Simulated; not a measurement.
Consider the redistribution: `CO[SiH](N)Cl` + `N[SiH2]S[SiH](N)O` → `N[SiH2]S[SiH](N)Cl` + `CO[SiH](N)O`.

Calculated with an electronic-structure code (gas phase, PBE0-D4/def2-TZVP geometries, no zero-point term in ΔE). CCSD(T)/CBS is the MP2 limit (def2-TZVPP, def2-QZVPP) plus CCSD(T) − MP2 in def2-TZVPP, frozen cores. Functionals use def2-TZVPP. B3LYP here is the variant with VWN-RPA as its local correlation; programs differ in this. Each species was taken in one conformer, which may not be the lowest.

```csv
level,ΔE (kcal/mol),difference from CCSD(T)/CBS
PBE-D4,2.7,0.9
r2SCAN-D4,2.3,0.5
PBE0-D4,2.1,0.3
B3LYP-D4,1.9,0.1
ωB97X-V,1.7,-0.1
ωB97M-V,1.5,-0.3
B2PLYP,2.3,0.5
PBE,3.3,1.5
r2SCAN,2.4,0.6
PBE0,2.6,0.8
B3LYP,2.7,0.9
HF/def2-TZVPP,0.5,-1.3
MP2/def2-TZVPP,1.7,-0.1
SCS-MP2/def2-TZVPP,1.3,-0.5
CCSD/def2-TZVPP,1.4,-0.4
CCSD(T)/def2-TZVPP,1.7,-0.1
HF/def2-QZVPP,0.5,-1.3
MP2/def2-QZVPP,1.8,0.0
SCS-MP2/def2-QZVPP,1.4,-0.4
HF/CBS(def2),0.6,-1.2
MP2/CBS(def2),1.7,-0.1
CCSD/CBS(def2),1.4,-0.4
CCSD(T)/CBS,1.8,0
```

Largest T1 diagnostic among the species: 0.012.

In def2-TZVPP, CCSD(T) changes the Hartree–Fock value by +1.3 kcal/mol (the triples alone add +0.3 kcal/mol) and MP2 changes it by +1.2 kcal/mol. The D4 term adds −0.8 kcal/mol with B3LYP and −0.5 kcal/mol with PBE0; it sums over pairs of atoms, weighted by their polarisabilities, and B3LYP, whose exchange is more repulsive, gets the larger term.

CCSD(T)/CBS has its own doubt, a few kJ/mol and more with outer-core shells, so smaller differences from it don't rank the levels.

Wall-clock times of runs on species here (11 to 14 atoms): PBE-D4/def2-TZVPP single point (4 runs), 2.6 to 39 s each on 2 to 4 threads, plus one NVIDIA H100 GPU for 2 of the runs; PBE0-D4/def2-TZVP vibrational analysis (2 runs), 2.7 to 2.9 min each on 4 threads. They ran on AMD EPYC 7R13 or Arm Neoverse V1. The hosts and some GPUs were shared, and the program was a development build.
